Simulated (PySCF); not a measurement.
Magnetic shielding above rings: a mixed set.

NICS = −σ at a ghost point: NICS(0) at the centroid of the ring atoms, NICS(1) 1 Å to either side along the normal of their mean plane, zz for the tensor component along that normal. Level: GIAO PBE0/pcSseg-1 (PySCF, non-relativistic, gas phase) on the GFN2-xTB geometries, one conformer each. Atom numbers follow the mapped SMILES.

**Question.** Order these rings by mean NICS(1)zz, lowest (most negative) first (ppm).
A. ring C3–C4–Si5–C6 in `[CH3:1][S:2][CH:3]1[CH2:4][SiH2:5][CH2:6]1`
B. ring C3–N4–C5–N6–N7 in `[CH2:1]=[CH:2][c:3]1[n:4][cH:5][n:6][n:7]1[SiH:8]([CH3:9])[CH3:10]`
C. ring C2–P3–C4–P5–C6–P10 in `[CH3:1][c:2]1[p:3][cH:4][p:5][c:6]([N:7]([CH3:8])[CH3:9])[p:10]1`
D. ring C6–C7–O8–C9 in `[CH3:1][O:2][C:3](=[O:4])[O:5][CH:6]1[CH2:7][O:8][CH2:9]1`
E. ring C2–C3–C4 in `[CH3:1][C:2]1=[CH:3][C:4]/1=[CH:5]/[Cl:6]`
F. ring C2–Si5–C6–S7 in `[F:1][C@:2]1([CH2:3][SiH3:4])[SiH2:5][CH2:6][S:7]1`
G. ring C5–C6–N7–N8–C9–N10 in `[CH3:1][Si:2]([CH3:3])([CH3:4])[c:5]1[cH:6][n:7][n:8][cH:9][n:10]1`

**Answer.** B (-29.5), G (-26.4), C (-21.6), E (-12.9), D (3.9), A (5.4), F (6.7).

| SMILES | ring | NICS(0) | NICS(1) | NICS(1)zz | HOMA | rms pucker (Å) | ring atoms with four or more neighbours |
| --- | --- | --- | --- | --- | --- | --- | --- |
| C=Cc1ncnn1[SiH](C)C | 5-membered ring with 3 N; formal bonds all aromatic | -11.1 | -11.5 | -29.5 | 0.93 | 0.00 | 0 |
| C[Si](C)(C)c1cnncn1 | 6-membered ring with 3 N; formal bonds all aromatic | -2.9 | -10.9 | -26.4 | 0.98 | 0.00 | 0 |
| Cc1pcpc(N(C)C)p1 | 6-membered ring with 3 P; formal bonds all aromatic | -7.0 | -9.3 | -21.6 | 0.68 | 0.01 | 0 |
| CC1=CC/1=C/Cl | 3-membered carbocycle; formal bonds 1 double, 2 single | -25.6 | -8.6 | -12.9 | -0.01 | 0.00 | 0 |
| COC(=O)OC1COC1 | 4-membered ring with O; formal bonds all single | 0.8 | 1.4 | 3.9 | – | 0.04 | 3 |
| CSC1C[SiH2]C1 | 4-membered ring with Si; formal bonds all single | 0.7 | -0.8 | 5.4 | – | 0.09 | 4 |
| F[C@]1(C[SiH3])[SiH2]CS1 | 4-membered ring with S and Si; formal bonds all single | -2.6 | -0.4 | 6.7 | – | 0.04 | 3 |

NICS(0) gives another order. The isotropic NICS(1) gives another order. Over the 4 rings with a HOMA value its correlation coefficient with NICS(1)zz is -0.96. HOMA uses Krygowski's 1993 parameters; it is left out where a ring has a four-coordinate atom, a triple bond, no multiple bond or a kind of bond without parameters. NICS(1) and NICS(1)zz are means over the two faces.

Time and hardware: 7 timed runs behind this (PBE0/pcSseg-1 NMR shielding; inputs of 11 to 21 atoms) took 35 s to 2.1 min of wall time each (median 58 s), on one thread of various AMD EPYC, Arm Neoverse and Intel Xeon processors. The machines were shared, so the times are rough.
